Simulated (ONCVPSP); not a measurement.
Lr (Z = 103): excitation energies, all-electron against ONCV

Lr, optimised norm-conserving Vanderbilt (ONCV), made with ONCVPSP 4.0.1 (PBE, fully relativistic). Core [Xe] 4f14 5d10, reference 5f13 6s2 6p6 6d1 7s2 7p1. Waves: 6s+7s: rc 1.60 bohr, ncon 4, nbas 9, qcut 6.2 1/bohr, 2 projectors; 6p+7p: rc 2.60 bohr, ncon 5, nbas 9, qcut 6.6 1/bohr, 2 projectors; 6d: rc 2.00 bohr, ncon 4, nbas 8, qcut 4.2 1/bohr, 1 projector; 5f: rc 1.20 bohr, ncon 4, nbas 9, qcut 11.7 1/bohr, 1 projector. Local part: polynomial inside 0.95 bohr (lpopt 2, dvloc0 0 Ha). Core correction: none.

Open shells are filled in proportion to 2j + 1.

Energies are relative to the spin-unpolarised reference configuration 5f13 6s2 6p6 6d1 7s2 7p1; without spin polarisation the order of configurations can differ from experiment.

Question: Give the all-electron excitation energy and the error of the potential for: 5f14 6s2 6p6 6d0 7s2 7p1; 5f14 6s2 6p6 6d0 7s2 7p0; 5f14 6s2 6p6 6d0 7s1 7p0; 5f14 6s2 6p5 6d0 7s2 7p1.

Answer:

```
   valence configuration  charge  ΔE all-electron (eV)  error AE − PS (meV)
5f14 6s2 6p6 6d0 7s2 7p1       0               -12.959                 -3.6
5f14 6s2 6p6 6d0 7s2 7p0      +1                -8.952                 -0.6
5f14 6s2 6p6 6d0 7s1 7p0      +2                 5.868                 +2.6
5f14 6s2 6p5 6d0 7s2 7p1      +1                26.868                  +57
```

Levels in the configuration 5f14 6s2 6p6 6d0 7s2 7p0:

```tsv
level	all-electron (eV)	pseudo (eV)
5f j=7/2	-18.228	-18.264
5f j=5/2	-20.880	-20.915
6s j=1/2	-78.512	-78.470
6p j=3/2	-33.714	-33.662
6p j=1/2	-52.231	-52.093
7s j=1/2	-11.473	-11.471
```

Note: ghosts flagged at negative energy: s at -1.84 eV; GHOST(+) flagged for d5/2 at 52.9 eV, p3/2 at 64.5 eV, p1/2 at 117.1 eV. A true bound ghost makes a file unfit for plane-wave use.

The ONCVPSP run behind this needed 13 s of wall time on one thread (processor not recorded).
